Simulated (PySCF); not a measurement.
Some computed properties have been withheld. Give your best values.

Compound: C₇H₁₀N₂Si.
Numbering: `[CH2:1]=[CH:2][c:3]1[n:4][n:5][cH:6][c:7]([CH3:8])[c:9]1[SiH3:10]` (hydrogens: H11, H12 on C1; H13 on C2; H14 on C6; H15, H16, H17 on C8; H18, H19, H20 on Si10)

Conformer (atom-mapped SMILES and torsion angles): `[CH2:1]=[CH:2][c:3]1[n:4][n:5][cH:6][c:7]([CH3:8])[c:9]1[SiH3:10]`: C1–C2–C3–N4 -1°.

```csv
property,level,value
"rotational constants A, B, C",PBE0-D3(BJ)/def2-SVP,?
dipole moment,CAM-B3LYP/def2-SVPD,?
HOMO energy,CAM-B3LYP/def2-SVPD,-8.01 eV
LUMO energy,CAM-B3LYP/def2-SVPD,-0.66 eV
lowest singlet excitation,TDDFT CAM-B3LYP/def2-SVPD,"3.49 eV (355 nm, f = 0.004)"
strongest line among the 10 lowest singlet transitions,TDDFT CAM-B3LYP/def2-SVPD,?
lowest triplet excitation (Tamm–Dancoff),TDA CAM-B3LYP/def2-SVPD,2.73 eV
static isotropic polarisability,CAM-B3LYP/def2-SVPD,?
vertical ionisation energy,ΔSCF CAM-B3LYP/def2-SVPD,8.49 eV
vertical electron affinity,ΔSCF CAM-B3LYP/def2-SVPD,?
electronic spatial extent ⟨r²⟩ about the centre of nuclear charge,CAM-B3LYP/def2-SVPD,1775 bohr²
13C chemical shifts (computed TMS as zero) by class,GIAO CAM-B3LYP/pcSseg-1,?
1H chemical shifts (computed TMS as zero) by class,GIAO CAM-B3LYP/pcSseg-1,"8.91 (H14), 7.92 (H11), 6.79 (H13), 6.06 (H12), 4.45 (H18/H19/H20), 2.36 (H15/H16/H17) ppm"
"isotropic shieldings of nuclei other than C and H, by class",GIAO CAM-B3LYP/pcSseg-1,"-219 (N5), -190 (N4), 427 (Si10) ppm"
```

Gas-phase values; electronic properties from PySCF, density fitting. One conformer (not necessarily the lowest) at the PBE0-D3(BJ)/def2-SVP geometry, without solvent or vibrations. NMR classes are plain means over equivalent atoms (diastereotopic ones count apart unless rotation or inversion swaps them), as if these changed places fast; in this geometry the members of some classes differ.

(1) Give the strongest line among the 10 lowest singlet transitions.

(2) The 13C chemical shifts (computed TMS as zero) by class?

(3) The vertical electron affinity?

(4) What are the rotational constants A, B, C?

(5) The dipole moment?

(6) The static isotropic polarisability?

Answers

(1) S4 at 5.20 eV (239 nm, f = 0.354).

(2) 166.4 (C3), 158.7 (C6), 150.2 (C7), 142.4 (C2), 135.1 (C1), 130.8 (C9), 22.7 (C8) ppm.

(3) 0.14 eV.

(4) 1.458, 1.119, 0.641 GHz.

(5) 3.78 D.

(6) 126.1 au.

−ε(LUMO) is 0.66 eV against a ΔSCF electron affinity of 0.14 eV. The rotational constants make it an asymmetric top with κ = (2B − A − C)/(A − C) = 0.17, nearer the oblate limit (+1). In wavenumbers S1 is 28100 cm⁻¹ (1 eV = 8065.54 cm⁻¹). The vertical singlet–triplet gap S1 − T1 is 0.76 eV (TDDFT singlet less Tamm–Dancoff triplet; S1: HOMO→LUMO+1, weight 0.76; T1: HOMO→LUMO+1, weight 0.76).

For the geometry optimisation (PBE0-D3(BJ)/def2-SVP), the run took 3.1 min wall on one thread of an Arm Neoverse V2, on a shared host, and the process peaked at 0.86 GiB of memory.
